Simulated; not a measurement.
Reactions of `[CH3][GeH]([OH])[F]`.

Calculated with an electronic-structure code (gas phase, PBE0-D4/def2-TZVP geometries, no zero-point term in ΔE). CCSD(T)/CBS is the MP2 limit (def2-TZVPP, def2-QZVPP) plus CCSD(T) − MP2 in def2-TZVPP, frozen cores. This one scheme is used for every species. Triplets are unrestricted, without spin–orbit coupling. def2 core potentials past Kr. For Ge, Se, Sn outer-core shells are correlated without core-valence functions, which leaves a few kJ/mol of doubt a bond. Scalar relativity is left out up to krypton. One conformer a species, not always the lowest.

(1) Order these by ΔE at CCSD(T)/CBS, lowest first. (Best estimate.)
A. `[CH3][GeH]([OH])[F]` + `[NH2][Sn]([F])([F])[SeH]` → `[CH3][GeH]([OH])[SeH]` + `[NH2][Sn]([F])([F])[F]`
B. `[CH3][GeH]([OH])[F]` + H–F → `[CH3][GeH]([F])[F]` + H₂O
C. `[CH3][GeH]([OH])[F]` → `[CH2]` (triplet) + `[OH][GeH2][F]`
D. `[CH3][GeH]([OH])[F]` + H₂S → `[OH][GeH]([F])[SH]` + CH₄
E. `[CH3][GeH]([OH])[F]` + CH₃NH₂ → `N[CH2][GeH]([OH])[F]` + CH₄
F. `[CH3][GeH]([OH])[F]` + `[SiH3]S` → `[OH][GeH]([F])[S][SiH3]` + CH₄
G. `[CH3][GeH]([OH])[F]` + `BN` → `B[NH][GeH]([CH3])[F]` + H₂O
H. `[CH3][GeH]([OH])[F]` + BH₃ → `[BH2][GeH]([CH3])[OH]` + H–F

Largest T1 diagnostic: 0.014, for `[NH2][Sn]([F])([F])[F]`.

Results:

(1) F (-14.8 kcal/mol), D (-12.7 kcal/mol), B (-6.6 kcal/mol), E (+2.3 kcal/mol), G (+5.9 kcal/mol), A (+12.0 kcal/mol), H (+21.8 kcal/mol), C (+116.0 kcal/mol).

Wall times of runs on species here (2 to 12 atoms): PBE0-D4/def2-TZVPP single point (20 runs), 0.15 to 4.9 s each on 2 to 4 threads; CCSD(T)/def2-TZVPP single point (20 runs), 0.25 s to 5.7 min each on 2 to 4 threads, plus one NVIDIA H100 GPU for one of the runs. They ran on various AMD EPYC and Arm Neoverse processors (where recorded). Some hosts and some GPUs were shared, and the program was a development build.
